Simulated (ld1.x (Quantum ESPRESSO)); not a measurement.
## Plane-wave convergence, ultrasoft potential for At (Z = 85)

* Element: At (Z = 85)
* Generator: ld1.x (Quantum ESPRESSO) 7.5
* Type: ultrasoft
* Functional: PW91
* Relativity: scalar-relativistic
* Frozen core: [Xe] 4f14
* Valence charge: 17
* Reference configuration: 5d10 6s1.75 6p5.25
* Partial waves: 6s (bound): rcut 1.30, rcutus 1.70 bohr; 6s channel at 0.15 Ry: rcut 1.30, rcutus 1.70 bohr; 6p (bound): rcut 2.05, rcutus 2.25 bohr; 6p channel at 3.9 Ry: rcut 2.05, rcutus 2.25 bohr; 5d (bound): rcut 1.60, rcutus 2.05 bohr; 5d channel at 1.8 Ry: rcut 1.60, rcutus 2.05 bohr
* Local potential: all-electron potential smoothed inside 1.65 bohr (lloc = -1)
* Core correction: a·sin(br)/r model core inside 1.40 bohr
* Augmentation charge: PSQ, inside the norm-conserving radii

The pseudo-atom Hamiltonian at the reference potential is diagonalised in spherical Bessel functions j_l(qr) that vanish at 20 bohr, with q² up to the cutoff. All-electron valence levels (Ry): 6s -1.4472, 6p -0.5054, 5d -2.9439.

Q: How do the lowest levels (Ry) of each channel move with the cutoff, and are there ghosts?

A:

| cutoff (Ry) | s #1 | s #2 | s #3 | p #1 | d #1 | d #2 | f #1 | f #2 | Σ f·Δε (mRy) |
| --- | --- | --- | --- | --- | --- | --- | --- | --- | --- |
| 8 | -1.4380 | -0.0625 | 0.0631 | -0.5051 | 0.0370 | 0.0988 | 0.1183 | 0.2377 | 29827.1 |
| 12 | -1.4442 | -0.3109 | -0.0530 | -0.5053 | -1.0577 | 0.0634 | 0.1183 | 0.2376 | 18868.7 |
| 18 | -2.8418 | -1.4451 | -0.0586 | -0.5054 | -2.8521 | 0.0591 | 0.1183 | 0.2375 | 922.3 |
| 25 | -4.0776 | -1.4465 | -0.0587 | -0.5054 | -2.9411 | 0.0590 | 0.1183 | 0.2374 | 29.7 |
| 35 | -4.9039 | -1.4471 | -0.0587 | -0.5055 | -2.9431 | 0.0590 | 0.1183 | 0.2374 | 8.0 |
| 45 | -5.0819 | -1.4471 | -0.0587 | -0.5055 | -2.9438 | 0.0590 | 0.1183 | 0.2374 | 1.4 |
| 55 | -5.1129 | -1.4472 | -0.0587 | -0.5055 | -2.9438 | 0.0590 | 0.1183 | 0.2374 | 0.9 |
| 70 | -5.1164 | -1.4472 | -0.0587 | -0.5055 | -2.9439 | 0.0590 | 0.1183 | 0.2374 | 0.3 |
| 400 | -5.1171 | -1.4473 | -0.0587 | -0.5055 | -2.9439 | 0.0590 | 0.1183 | 0.2374 | 0.0 |

Result: ghost state, extra bound levels that the all-electron valence spectrum of the same l lacks: s at -69.6 eV (a true bound ghost makes a file unfit for plane-wave use); 10 mRy is reached at 35 Ry and 1 mRy at 55 Ry.

The run behind this needed 3.5 s of wall time on one thread (processor not recorded).
